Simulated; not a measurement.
Results of a calculation; reference values are marked as such.
All-electron atom: Kr XXXIV in [He] 2s1. Code: a radial shooting solver on a logarithmic mesh with Libxc functionals. Model: Dirac Kohn-Sham, HCTH/407, spin-unpolarised, spherical densities, finite nucleus; Fermi nuclear charge, rms radius 4.1884 fm.

Radial electron density D(r) = 4 pi r^2 rho(r):

```
   r/bohr * D(r) (the largest magnitude, 40.5, reaches the edge; | marks zero)
 0.002048 | *
 0.002481 |  *
 0.002982 |   *
 0.003613 |     *
 0.004378 |        *
 0.005305 |           *
 0.006428 |              *
 0.007788 |                   *
 0.009437 |                         *
  0.01143 |                                *
  0.01374 |                                      *
  0.01665 |                                             *
  0.02018 |                                                   *
  0.02445 |                                                      *
  0.02963 |                                                      *
   0.0359 |                                                 *
  0.04349 |                                         *
   0.0527 |                              *
  0.06335 |                    *
  0.07676 |            *
    0.093 |         *
   0.1127 |        *
   0.1365 |        *
   0.1654 |        *
   0.2005 |     *
   0.2429 |   *
    0.292 |*
   0.3538 *
   0.4286 *
   0.5194 *
```

D(r) has 2 maxima, at r = 0.0265, 0.139 bohr, and minima at 0.107 bohr, inside which lie 2.12 electrons.

Cost: the calculation behind this took 0.02 s of wall time on one thread (processor not recorded).
